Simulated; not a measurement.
Spin states of [PbI]+ ([I][Pb+]). Each multiplicity (1, 3) was relaxed separately, from its own r2SCANh/def2-TZVP with def2 ECPs geometry; that of the singlet:

```xyz
2

Pb    -0.8610    -0.6976    -0.7454
I      0.8610     0.6976     0.7454
```

Charge 1. Energies are electronic, without zero-point terms. Only these multiplicities were tried. The multiplicity alone is fixed; the spatial state is the one that the search reached.

Results with frozen-core MP2/def2-TZVP with def2 ECPs (restricted for the singlet, unrestricted otherwise):

| state | ΔE (kcal/mol) | <S²> of the reference | point group | bonding | Hessian |
|---|---|---|---|---|---|
| singlet | 0.0 | 0.00 | C∞v | same bonds | minimum |
| triplet | 58.7 | 2.02 | C∞v | same bonds | minimum |

- singlet: Distances (Å): Pb1–I2 2.655.
- triplet: Bond lengths (Å): Pb1–I2 3.134.

Spin–orbit coupling is left out, which matters for heavy atoms.
